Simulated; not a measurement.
Gas-phase electronic energies from the program, PBE0-D4/def2-TZVP geometries. CCSD(T)/CBS is the MP2 limit (def2-TZVPP, def2-QZVPP) plus CCSD(T) − MP2 in def2-TZVPP, frozen cores. Elements past krypton have def2 core potentials. For Te outer-core shells are correlated without core-valence functions, which leaves a few kJ/mol of doubt a bond. Each species was taken in one conformer, which may not be the lowest.

Consider the substitution at a C–B bond: `BSBC` + `OB(O)[TeH]` → `C[Te]B(O)O` + `BSB`.

```csv
level,ΔE (kcal/mol)
MP2/def2-TZVPP,8.6
CCSD(T)/def2-TZVPP,9.3
```

**Question.** What does CCSD(T)/CBS give? (An estimate is asked.)

**Answer.** Computed: +8.7 kcal/mol. The listed levels differ from it by -0.1, 0.6 kcal/mol.

Largest T1 diagnostic among the species: 0.014.

Leaving LDA and LC-ωPBE aside and taking each functional with its dispersion term where it has one, the values, not all of them listed here, spread over 3.1 kcal/mol, from BLYP-D4 to B97M-V. LDA lies +2.4 kcal/mol from PBE without D4. At CCSD(T), def2-SVP lies +2.9 kcal/mol from the extrapolated value and def2-TZVPP +0.6 kcal/mol.

CCSD(T)/CBS has its own doubt, a few kJ/mol and more with outer-core shells, so smaller differences from it don't rank the levels.

Wall-clock times of runs on species here (7 to 10 atoms): BLYP-D4/def2-TZVPP single point (4 runs), 1.3 to 2.3 s each; PBE0-D4/def2-TZVP vibrational analysis (4 runs), 49 s to 2.7 min each. They ran on 2 to 4 threads of Arm Neoverse V1 or Intel Xeon Platinum 8581C (where recorded). Some hosts were shared, so the times are rough. The program was a development build.
